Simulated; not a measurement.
Dispersion coefficients C6 (hartree bohr^6) between ground-configuration atoms and ions, from the Casimir-Polder integral (3/pi) of alpha_A(iw) alpha_B(iw). All-electron calculation, scalar-relativistic Kohn-Sham, LB94 model potential, spin-unpolarised, spherical densities, finite nucleus; Fermi nuclear charge, rms radius of each element as measured or else 0.836 A^(1/3) + 0.57 fm. Program: a radial shooting solver on a logarithmic mesh with Libxc functionals. Response by self-consistent Sternheimer equations with the Hartree and adiabatic LDA kernel, the relativistic mass of each level held fixed and spin-orbit coupling left out. For heavy and open-shell atoms this level of theory can miss by tens of per cent.

C6,Ga,Kr2+,Ta,B+,Mg3+,Fm,Ir3+,C
Ga,295.6,,,,,,,
Kr2+,89.71,35.95,,,,,,
Ta,465.0,141.7,731.7,,,,,
B+,91.82,28.82,144.4,28.81,,,,
Mg3+,5.727,2.846,9.164,1.811,0.3298,,,
Fm,536.4,159.4,844.6,165.2,10.42,980.7,,
Ir3+,84.84,36.02,134.5,27.18,3.178,151.6,37.17,
C,114.6,39.04,180.3,36.32,2.614,204.8,37.43,46.91

Static polarisabilities (bohr^3): Ga ([Ar] 3d10 4s2 4p1) 40.19, Kr2+ ([Ar] 3d10 4s2 4p4) 7.327, Ta ([Xe] 4f14 5d3 6s2) 62.83, B+ ([He] 2s2) 10.92, Mg3+ ([He] 2s2 2p5) 0.3564, Fm ([Rn] 5f12 7s2) 79.47, Ir3+ ([Xe] 4f14 5d6) 6.543, C ([He] 2s2 2p2) 11.97. The combination rule 2 Ca Cb / ((alpha_b/alpha_a) Ca + (alpha_a/alpha_b) Cb) gives 36.34 for C-B+, against 36.32 from the integral.

Time and hardware: 8 timed runs behind this took 0.17 to 2.1 s of wall time each (median 0.87 s), on one thread (processor not recorded).
